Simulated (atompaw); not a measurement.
## Scattering properties, PAW (atompaw) potential for francium

atompaw 4.2.0.5 input, output lines left out:

```
Fr 87
GGA-PBESOL scalarrelativistic loggrid 2001 logderivrange -3 5 201
7 7 6 4 0 0
7 0 0
7 1 0
6 2 1
0 0 0
c
c
c
c
c
c
v
c
c
c
c
v
v
c
c
c
v
c
2
3.00 2.40 2.25 2.05
y
4.8
n
n
y
1.15
n
custom polynom2 7 10 vanderbiltortho sinc
bessel
3.00
3.00
2.95
3.00
3.00
3.00
```

The phase is arctan(r·u′/u) with u = r·R(r), unwrapped; energies in Ry, scanned from -3 to 5 Ry. A pole is an energy at which the radial function vanishes at the test radius. The pseudo phase is shifted by a multiple of π to meet the all-electron one at the reference energy, and phase errors are pseudo minus all-electron; the curves can meet again beyond the range given. Levels narrower than the energy grid can be missing from the lists of poles.

Question: For each channel, where are the poles, and over which energies does the pseudopotential scatter like the atom?

Answer:

```csv
channel,radius (bohr),reference energy (Ry),"poles, all-electron","poles, pseudo",unbroken range about the reference energy with phases within 0.05 rad,phase error 1 Ry above the reference energy (rad)
s,3.00,-0.18,"-1.93, 3.90","-0.72, 3.85",-0.6 to 0.5,+0.102
p,3.00,-0.07,-0.35,"-0.35, 4.57",below 1.8,-0.002
d,3.00,-0.04,1.82,1.82,below 4.2,-0.000
```

Note: ghost state, extra bound levels that the all-electron valence spectrum of the same l lacks: s at -10.4 eV. A true bound ghost makes a file unfit for plane-wave use.

Phases in the d channel:

| E (Ry) | all-electron | pseudo |
| --- | --- | --- |
| -3.00 | 1.369 | 1.368 |
| -2.76 | 1.359 | 1.358 |
| -2.52 | 1.347 | 1.347 |
| -2.28 | 1.334 | 1.333 |
| -2.04 | 1.318 | 1.318 |
| -1.80 | 1.299 | 1.298 |
| -1.56 | 1.275 | 1.275 |
| -1.32 | 1.244 | 1.244 |
| -1.08 | 1.202 | 1.202 |
| -0.84 | 1.143 | 1.143 |
| -0.60 | 1.052 | 1.052 |
| -0.36 | 0.895 | 0.895 |
| -0.12 | 0.585 | 0.585 |
| 0.12 | -0.036 | -0.036 |
| 0.36 | -0.734 | -0.734 |
| 0.60 | -1.113 | -1.113 |
| 0.84 | -1.301 | -1.301 |
| 1.08 | -1.408 | -1.408 |
| 1.32 | -1.478 | -1.478 |
| 1.56 | -1.528 | -1.528 |
| 1.80 | -1.567 | -1.568 |
| 2.04 | -1.601 | -1.601 |
| 2.28 | -1.631 | -1.631 |
| 2.52 | -1.660 | -1.660 |
| 2.76 | -1.690 | -1.690 |
| 3.00 | -1.722 | -1.723 |
| 3.24 | -1.759 | -1.761 |
| 3.48 | -1.805 | -1.809 |
| 3.72 | -1.867 | -1.875 |
| 3.96 | -1.958 | -1.974 |
| 4.20 | -2.108 | -2.147 |
| 4.44 | -2.395 | -2.499 |
| 4.68 | -2.974 | -3.201 |
| 4.92 | -3.687 | -3.878 |

The atompaw run behind this took 52 s of wall time on one thread (processor not recorded).
